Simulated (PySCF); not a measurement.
**Rn⁴⁶⁺: ionisation energy**

Rn⁴⁶⁺ [Kr] 4d4 (5D) → Rn⁴⁷⁺ [Kr] 4d3 (4F), as a difference of total energies. All numbers are calculated (PySCF 2.14, the non-relativistic Hamiltonian (point nucleus), in an even-tempered Gaussian basis (17 s from 5.6 bohr⁻², ratio 2.5; 12 p from 7.3 bohr⁻², ratio 2.5; 8 d from 7.3 bohr⁻², ratio 2.5; 4 f from 32 bohr⁻², ratio 2.7; 3 g from 47 bohr⁻², ratio 2.7)). Correlated levels: outer shells: [Ar] 3d10 frozen; virtual orbitals above 40 to 60 times the deepest correlated orbital energy dropped. The calculations carry no spin-orbit coupling.

| method | ionisation energy (eV) |
| --- | --- |
| UHF | 2441.6 |
| LDA | 2443.0 |
| PBE0 | 2442.9 |
| r2SCAN | 2442.6 |
| B97-3 | 2443.1 |
| revPBE | 2442.7 |
| MP2 (outer shells) | 2441.4 |

Task: Estimate what SCS-MP2 (outer shells) gives.

Result: 2441.1 eV, closest to MP2 (outer shells) among the rows shown.

Task: Estimate what PBE gives.

Result: 2442.7 eV, closest to revPBE among the rows shown.

Spin-orbit coupling is strong in these open shells (close to jj coupling). The scalar numbers leave it out and a first-order estimate fails, so it can dominate the gap to the real levels.

The gap to the reference is mostly relativistic.

For comparison: 2467 ± 4 eV (theoretical estimate listed by NIST; NIST Atomic Spectra Database, ionization energies).
